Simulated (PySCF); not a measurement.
Computed with ωB97X-D3(BJ)/def2-TZVP // B3LYP-D3(BJ)/def2-SVP run with PySCF. All species are isolated molecules in the gas phase. One relaxed conformer stands for a flexible species; it need not be the lowest. Delta-SCF ions had no search for a lower state. Excitations are Tamm–Dancoff values on a coarser integration grid. The basis has no diffuse functions, so Rydberg states are missing or too high.

Reference species (SMILES): `[GaH]([O]C)[O]C` (C–O–Ga–O torsion 0°, O–Ga–O–C torsion -180°) (neutral, multiplicity 1).

```json
{
  "S1 excitation (TDA)": "6.58 eV",
  "HOMO": "-10.14 eV",
  "S1 oscillator strength": "0.003",
  "vertical ionisation energy (Delta-SCF)": "10.05 eV"
}
```

Changed species: `[O]([Ga]([O]C)[O]C)C` (0 of 3 OCH3 replaced by H; the reference has 1 of 3 OCH3 replaced by H).

Task: Predict the effect on the S1 excitation (TDA), HOMO, S1 oscillator strength and vertical ionisation energy (Delta-SCF).

Result: the S1 excitation (TDA) falls by 0.39 eV, to 6.19 eV; the HOMO falls by 0.20 eV, to -10.34 eV; the S1 oscillator strength stays essentially unchanged; the vertical ionisation energy (Delta-SCF) increases by 0.19 eV, to 10.24 eV.
